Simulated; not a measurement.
C2H8FNOSn (`C[NH][SnH]([F])[O]C`), charge 0, multiplicity 1.

(1) Give a relaxed structure at PBE0-D4/def2-TZVP. (Estimate.)

## Answers

(1) The program gave:
```xyz
14

C    -1.649    0.610    1.541
N    -0.752   -0.328    0.884
Sn   -0.553   -0.340   -1.104
F    -0.751    1.532   -1.495
O     1.275   -0.864   -1.504
C     2.362   -0.308   -0.795
H    -1.599    1.577    1.037
H    -1.330    0.768    2.576
H    -2.700    0.295    1.556
H    -0.766   -1.242    1.313
H    -1.544   -1.200   -2.179
H     3.218   -0.978   -0.909
H     2.637    0.674   -1.196
H     2.153   -0.196    0.275
```
This is one stationary point; other conformers may exist.

Wall time of a run on this molecule (14 atoms): PBE0-D4/def2-TZVP relaxation, 26 s. It ran on one NVIDIA H100 GPU, with 2 threads of AMD EPYC 7R13. The host and GPU were shared with other jobs. The program was a development build.
